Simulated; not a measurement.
propyne (C₃H₄), singlet (typed; the unrestricted solution is spin-contaminated), at a GFN2-xTB geometry, with bond 5-3 at 1.5 times its length.

The program was given this input:
Input:
```yaml
crystal:
  periodic: [false, false, false]
  atoms:
    - {symbol: C, position_ang: [0.00251601, -0.00427449, 0.21384286]}
    - {symbol: C, position_ang: [-0.01028846, -0.01351722, 1.40987627]}
    - {symbol: C, position_ang: [0.00901665, 0.01179166, -1.23156806]}
    - {symbol: H, position_ang: [-0.03481017, -0.01436157, 2.45813969]}
    - {symbol: H, position_ang: [-0.02804308, 1.55505414, -1.76958181]}
    - {symbol: H, position_ang: [0.90833899, -0.47377787, -1.60942938]}
    - {symbol: H, position_ang: [-0.86530420, -0.51649354, -1.61137288]}
basis:
  gaussian:
    orbitals: 6-31G
hamiltonian:
  xc: hf
scf: {lower_state_search: standard}
magnetization: {spin_polarized: true}
```

Problem. What does this run give for the number of basis functions, total energy, <S^2>?

Solution. 
The number of basis functions is 35 and the total energy comes out as -115.7398 Eh. The <S^2> is 0.159.
